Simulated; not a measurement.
Reactions of `CCCCCS`.

Calculated with an electronic-structure code (gas phase, PBE0-D4/def2-TZVP geometries, no zero-point term in ΔE). CCSD(T)/CBS adds triple-zeta CCSD(T) − MP2 to the extrapolated MP2 energy (def2 sets, frozen cores). This one scheme is used for every species. Functionals use def2-TZVPP. For Ge, Ti outer-core shells are correlated without core-valence functions, which leaves a few kJ/mol of doubt a bond. Scalar relativity is left out up to krypton. Each species was taken in one conformer, which may not be the lowest.

```json
{"reaction": "`CCCCCS` + `C#CCC` → `CCC#CCC` + `CCCS`", "MP2/CBS(def2) (eV)": "-0.20", "r2SCAN-D4 (eV)": "-0.25", "CCSD(T)/CBS(def2) (eV)": "-0.18"}
{"reaction": "`CCCCCS` + `[OH][Ti]([SH])([Cl])[Cl]` → `C[O][Ti]([SH])([Cl])[Cl]` + `CCCCS`", "MP2/CBS(def2) (eV)": "0.32", "r2SCAN-D4 (eV)": "0.27", "CCSD(T)/CBS(def2) (eV)": "0.30"}
{"reaction": "`CCCCCS` + SiH₄ → `[SiH3]CS` + `CCCC`", "MP2/CBS(def2) (eV)": "-0.32", "r2SCAN-D4 (eV)": "-0.34", "CCSD(T)/CBS(def2) (eV)": "-0.31"}
{"reaction": "`CCCCCS` + CH₄ → `CCCCCC` + H₂S", "MP2/CBS(def2) (eV)": "0.07", "r2SCAN-D4 (eV)": "0.07", "CCSD(T)/CBS(def2) (eV)": "0.03"}
{"reaction": "`CCCCCS` + `C[CH2][Ge][OH]` → `C[CH2][Ge][O]C` + `CCCCS`", "MP2/CBS(def2) (eV)": "0.57", "r2SCAN-D4 (eV)": "0.48", "CCSD(T)/CBS(def2) (eV)": "0.52"}
{"reaction": "`CCCCCS` + fluoromethane → `FCCCS` + propane", "MP2/CBS(def2) (eV)": "-0.14", "r2SCAN-D4 (eV)": "-0.21", "CCSD(T)/CBS(def2) (eV)": "-0.16"}
{"reaction": "`CCCCCS` + H₂O → `OCCCS` + ethane", "MP2/CBS(def2) (eV)": "0.61", "r2SCAN-D4 (eV)": "0.42", "CCSD(T)/CBS(def2) (eV)": "0.53"}
{"reaction": "`CCCCCS` + `N=CBO` → `OB/C=N/CS` + `CCCC`", "MP2/CBS(def2) (eV)": "0.22", "r2SCAN-D4 (eV)": "0.14", "CCSD(T)/CBS(def2) (eV)": "0.22"}
{"reaction": "`CCCCCS` + `OC(F)F` → `CCOC(F)F` + `CCCS`", "MP2/CBS(def2) (eV)": "0.47", "r2SCAN-D4 (eV)": "0.35", "CCSD(T)/CBS(def2) (eV)": "0.41"}
{"reaction": "`CCCCCS` + H₂S → `SCCS` + propane", "MP2/CBS(def2) (eV)": "0.05", "r2SCAN-D4 (eV)": "0.04", "CCSD(T)/CBS(def2) (eV)": "0.08"}
```

Largest T1 diagnostic: 0.026, for `[OH][Ti]([SH])([Cl])[Cl]`, so its coupled-cluster energy is less sure.

Wall times of runs on species here (3 to 20 atoms): PBE0-D4/def2-TZVPP single point (26 runs), 0.2 to 7.5 s each on 2 to 4 threads, plus one NVIDIA H100 GPU for 5 of the runs; PBE0-D4/def2-TZVP vibrational analysis (19 runs), 0.8 s to 4.7 min each on 2 to 4 threads, plus one NVIDIA H100 GPU for 2 of the runs. They ran on various AMD EPYC, Arm Neoverse and Intel Xeon processors (where recorded). Some hosts and some GPUs were shared, and the program was a development build.
